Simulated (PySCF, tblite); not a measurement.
Isomers of C3H7NSSi2, one GFN2-xTB conformer each. Single-point energies are computed at PBE0/pcSseg-1 (PySCF, gas phase, no added dispersion term), electronic only.

Problem. Rank them by PBE0/pcSseg-1 energy, lowest first (kJ/mol).
A. `[N:1]#[C:2][Si@H:3]1[CH2:4][SiH2:5][S:6][CH2:7]1` with C2–Si3–C4–Si5 134°, Si3–C4–Si5–S6 2°, C4–Si5–S6–C7 -24°, Si5–S6–C7–Si3 38°
B. `[SiH3:1][SiH2:2][c:3]1[cH:4][n:5][cH:6][s:7]1` with Si1–Si2–C3–C4 -94°
C. `[N:1]#[C:2][C@@:3]1([SiH3:4])[CH2:5][Si@@H:6]1[SH:7]` with C5–Si6–S7–H 69°

Solution. A (0.0), B (142.8), C (174.7).

As drawn, the highest has a three-membered ring and an S–H bond, which the lowest lacks. GFN2-xTB itself gives, in the same order: 40.6, 0.0, 97.9. GFN2-xTB puts [SiH3][SiH2]c1cncs1 lowest instead; measured from each level's own lowest isomer, the values differ by up to 142.8 kJ/mol ([SiH3][SiH2]c1cncs1: 0.0 against 142.8).

Problem. Which frontier levels, dipoles and rotational constants go with these structures?

Solution. 
```tsv
SMILES	HOMO (eV, PBE0/pcSseg-1)	LUMO (eV)	dipole (D)	A, B, C (MHz)
N#C[Si@H]1C[SiH2]SC1	-7.14	-0.83	2.66	2885, 931.3, 773.7
[SiH3][SiH2]c1cncs1	-7.36	-1.18	1.32	3106, 809.5, 769.6
N#C[C@@]1([SiH3])C[Si@@H]1S	-7.57	-0.89	4.47	2157, 1013, 800.8
```

Problem. What happens when harmonic zero-point energies from GFN2-xTB frequencies are added?

Solution. 
```
                     SMILES  ZPE (kJ/mol)  electronic (kJ/mol)  with ZPE (kJ/mol)
       N#C[Si@H]1C[SiH2]SC1         233.5                  0.0                0.0
        [SiH3][SiH2]c1cncs1         220.5                142.8              129.7
N#C[C@@]1([SiH3])C[Si@@H]1S         217.2                174.7              158.4
```

The zero-point energies span 16.3 kJ/mol. The order is unchanged.

Wall time of the runs with 14 atoms in the input: PBE0/pcSseg-1 NMR shielding in PySCF (3 runs), 30 to 61 s each. They ran on one thread of Arm Neoverse N1 or Arm Neoverse V2. Each time covers all that its run computed. The hosts were shared with other jobs, which can slow a run.
